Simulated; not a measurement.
All-electron atom: the krypton ion Kr12+ in [Ar] 3d6 (the NIST ground configuration).

Calculated with a radial shooting solver on a logarithmic mesh with Libxc functionals: Dirac Kohn-Sham, PBE, spin-unpolarised, spherical densities, point nucleus; open shells fill j = l - 1/2 first.

Energy parts (hartree):
part                       energy
total                 -2729.02206
kinetic                2804.87013
electron-nucleus      -6310.55096
Hartree                 862.80505
exchange-correlation    -86.14628

Orbitals (lengths in bohr, moments of r in powers of bohr; <r^-3> diverges for s and p1/2):
[
 {"orbital": "1s1/2", "occ.": "2", "eigenvalue (hartree)": "-532.1537", "<r^-3>": "-", "<r>": "0.04149", "small-component weight": "1.71e-02"},
 {"orbital": "2s1/2", "occ.": "2", "eigenvalue (hartree)": "-80.49427", "<r^-3>": "-", "<r>": "0.1829", "small-component weight": "3.40e-03"},
 {"orbital": "2p1/2", "occ.": "2", "eigenvalue (hartree)": "-73.92357", "<r^-3>": "-", "<r>": "0.1571", "small-component weight": "3.39e-03"},
 {"orbital": "2p3/2", "occ.": "4", "eigenvalue (hartree)": "-71.94122", "<r^-3>": "1431", "<r>": "0.1610", "small-component weight": "3.31e-03"},
 {"orbital": "3s1/2", "occ.": "2", "eigenvalue (hartree)": "-20.46333", "<r^-3>": "-", "<r>": "0.5058", "small-component weight": "9.25e-04"},
 {"orbital": "3p1/2", "occ.": "2", "eigenvalue (hartree)": "-18.13308", "<r^-3>": "-", "<r>": "0.5009", "small-component weight": "8.81e-04"},
 {"orbital": "3p3/2", "occ.": "4", "eigenvalue (hartree)": "-17.79948", "<r^-3>": "243.5", "<r>": "0.5092", "small-component weight": "8.61e-04"},
 {"orbital": "3d3/2", "occ.": "4", "eigenvalue (hartree)": "-13.81589", "<r^-3>": "34.51", "<r>": "0.4830", "small-component weight": "7.68e-04"},
 {"orbital": "3d5/2", "occ.": "2", "eigenvalue (hartree)": "-13.75453", "<r^-3>": "33.40", "<r>": "0.4856", "small-component weight": "7.63e-04"},
 {"orbital": "4s1/2", "occ.": "0", "eigenvalue (hartree)": "-8.44462", "<r^-3>": "-", "<r>": "1.113", "small-component weight": "3.15e-04"},
 {"orbital": "4p1/2", "occ.": "0", "eigenvalue (hartree)": "-7.64451", "<r^-3>": "-", "<r>": "1.152", "small-component weight": "2.95e-04"},
 {"orbital": "4p3/2", "occ.": "0", "eigenvalue (hartree)": "-7.56083", "<r^-3>": "61.46", "<r>": "1.165", "small-component weight": "2.91e-04"},
 {"orbital": "4d3/2", "occ.": "0", "eigenvalue (hartree)": "-6.26997", "<r^-3>": "8.422", "<r>": "1.235", "small-component weight": "2.52e-04"},
 {"orbital": "4d5/2", "occ.": "0", "eigenvalue (hartree)": "-6.25484", "<r^-3>": "8.168", "<r>": "1.238", "small-component weight": "2.51e-04"},
 {"orbital": "4f5/2", "occ.": "0", "eigenvalue (hartree)": "-5.03220", "<r^-3>": "1.219", "<r>": "1.281", "small-component weight": "1.72e-04"},
 {"orbital": "4f7/2", "occ.": "0", "eigenvalue (hartree)": "-5.03028", "<r^-3>": "1.214", "<r>": "1.282", "small-component weight": "1.72e-04"}
]

The highest occupied level is 3d5/2 at -374.28 eV. The density falls to 0.001 e/bohr^3 at r = 1.53 bohr.

The calculation behind this took 0.11 s of wall time on one thread (processor not recorded).
